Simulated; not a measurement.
The gradient vanishes at this geometry of PH4 (point group D4h).

```xyz
5

P      0.0000     0.0000     0.0000
H      1.4844     0.0000     0.0000
H      0.0000     1.4844     0.0000
H     -1.4844     0.0000     0.0000
H      0.0000    -1.4844     0.0000
```
Charge 0, spin multiplicity 2.

### Question
Minimum or saddle, according to Hartree-Fock/6-31G, unrestricted as run?

### Answer
First-order saddle, 1939i cm⁻¹. Harmonic wavenumbers (cm⁻¹): 1939i, 571, 1339, 1339, 1671, 1692, 1948, 1948, 2153. The lowest imaginary mode moves mainly H2, H3, H4, H5. Stepping along it and relaxing lowers the energy by 114.1 kJ/mol: the bonds are kept, in a shape that is four-coordinate with largest angles of 145° and 145° (that point against this one: sorted bond angles differing by up to 35°), and the point group is then D2d (first-order saddle, 1647i cm⁻¹). Further pushes lead 156.3 kJ/mol lower still, to a shallow minimum of a very loose contact (lowest mode 21 cm⁻¹) (separated H3P + H (closest contact H···H 3.9 Å), P.[H]; Cs). At the final point <S²> = 0.75. At the end point: Which piece holds the spin is not read from the run. At the end point: Distances between the pieces and their soft modes are only loosely converged.
